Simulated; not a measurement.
Minus the highest occupied eigenvalue as an estimate of the ionisation energy, Hf60+ to Hf71+. The LB94 potential has the -1/r tail that LDA and GGA lack but no energy functional. All-electron calculation, Dirac Kohn-Sham, LB94 model potential, spin-unpolarised, spherical densities, finite nucleus; open shells fill j = l - 1/2 first; Fermi nuclear charge, rms radius 5.347 fm. Program: a radial shooting solver on a logarithmic mesh with Libxc functionals.

| species | configuration | HOMO | -e(HOMO) (eV) | <r> (bohr) | IE, NIST (eV) | kind |
|---|---|---|---|---|---|---|
| Hf60+ | [Ne] 3s2 | 3s1/2 | 6572.4 | 0.189 | 6545 | theory |
| Hf61+ | [Ne] 3s1 | 3s1/2 | 6697.3 | 0.188 | 6674 | theory |
| Hf62+ | [Ne] | 2p3/2 | 14649.3 | 0.0723 | 14678 | theory |
| Hf63+ | [He] 2s2 2p5 | 2p3/2 | 14976.2 | 0.0718 | 14999 | theory |
| Hf64+ | [He] 2s2 2p4 | 2p3/2 | 15305.3 | 0.0714 | 15351 | theory |
| Hf65+ | [He] 2s2 2p3 | 2p3/2 | 15636.4 | 0.0709 | 15680 | theory |
| Hf66+ | [He] 2s2 2p2 | 2p1/2 | 17284.1 | 0.0633 | 17280 | theory |
| Hf67+ | [He] 2s2 2p1 | 2p1/2 | 17654.8 | 0.0629 | 17680 | theory |
| Hf68+ | [He] 2s2 | 2s1/2 | 18204.1 | 0.0762 | 18180 | theory |
| Hf69+ | [He] 2s1 | 2s1/2 | 18505.6 | 0.0759 | 18502.3 | theory |
| Hf70+ | [He] | 1s1/2 | 74659 | 0.0189 | 74565.9 | theory |
| Hf71+ | 1s1 | 1s1/2 | 75860 | 0.0188 | 76077.7 | theory |

Reference values: NIST Atomic Spectra Database (exp. = measured, semi-emp. = semi-empirical, theory = theoretical value adopted there). Spin polarisation and multiplet splitting are left out.

Beside tabulated values, note that spin-unpolarised runs miss the spin-polarisation part of the exchange energy of open shells.

Time and hardware: 12 timed runs behind this needed 0.01 to 0.04 s of wall time each (median 0.03 s), on one thread (processor not recorded).
